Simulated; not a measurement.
Reactions of CH₃I₂In, SMILES `[CH3][In]([I])[I]`.

Computed with an electronic-structure code on PBE0-D4/def2-TZVP structures; ΔE is electronic, products minus reactants. CCSD(T)/CBS adds triple-zeta CCSD(T) − MP2 to the extrapolated MP2 energy (def2 sets, frozen cores). This one scheme is used for every species, atoms too. For atomizations the MP2-based limit and the directly extrapolated one differ by several kJ/mol either way, and by 10 to 25 for some Ge, Se and Sn compounds, so smaller differences from it don't rank the levels. Functionals use def2-TZVPP. No spin–orbit coupling; open shells (•) take unrestricted orbitals. Spin–orbit coupling would lower the free atoms: a little for C; strongly for I, In. Elements past krypton have def2 core potentials. Bonds to I, In are less sure, by a few kJ/mol each and by 10 to 20 or more in all where they break to atoms, as the def2 sets lack core-valence functions. One conformer a species, not always the lowest.

| reaction | CCSD(T)/CBS(def2) (kcal/mol) |
| --- | --- |
| `[CH3][In]([I])[I]` + `C#C` → `C#[C][In]([CH3])[I]` + HI | 30.6 |
| `[CH3][In]([I])[I]` → I• + `[CH3][In][I]`• | 77.7 |
| `[CH3][In]([I])[I]` + CH₄ → `[CH3][In]([CH3])[I]` + HI | 41.9 |
| `[CH3][In]([I])[I]` + `[CH3][InH][CH2]O` → `[CH3][In]([CH3])[I]` + `O[CH2][InH][I]` | ? |
| `[CH3][In]([I])[I]` → C• + 3 H• + 2 I• + In• | ? |
| `[CH3][In]([I])[I]` + H–F → `[CH3][In]([F])[I]` + HI | 22.0 |
| `[CH3][In]([I])[I]` + HI → `[I][In]([I])[I]` + CH₄ | -37.9 |
| `[CH3][In]([I])[I]` + `CC(=N)CI` → `[I][In]([I])[I]` + `CCC(C)=N` | -35.1 |
| `[CH3][In]([I])[I]` + HCl → `[CH3][In]([Cl])[I]` + HI | ? |

Q: Fill in the missing values. (An estimate is asked.)

A: The calculation gave: `[CH3][In]([I])[I]` + `[CH3][InH][CH2]O` → `[CH3][In]([CH3])[I]` + `O[CH2][InH][I]`: -6.6 kcal/mol; `[CH3][In]([I])[I]` → C• + 3 H• + 2 I• + In•: +491.3 kcal/mol; `[CH3][In]([I])[I]` + HCl → `[CH3][In]([Cl])[I]` + HI: +8.1 kcal/mol.

Largest T1 diagnostic: 0.015, for In•.

Wall-clock times of runs on species here (2 to 14 atoms): PBE0-D4/def2-TZVPP single point (16 runs), 0.15 to 4.4 s each; PBE0-D4/def2-TZVP relaxation (16 runs), 0.65 s to 1.7 min each; PBE0-D4/def2-TZVP vibrational analysis (15 runs), 1.2 s to 3.2 min each; CCSD(T)/def2-TZVPP single point (16 runs), 0.25 s to 6.4 min each. They ran on 2 to 4 threads of various AMD EPYC, Arm Neoverse and Intel Xeon processors (where recorded). Some hosts were shared with other jobs. The program was a development build.
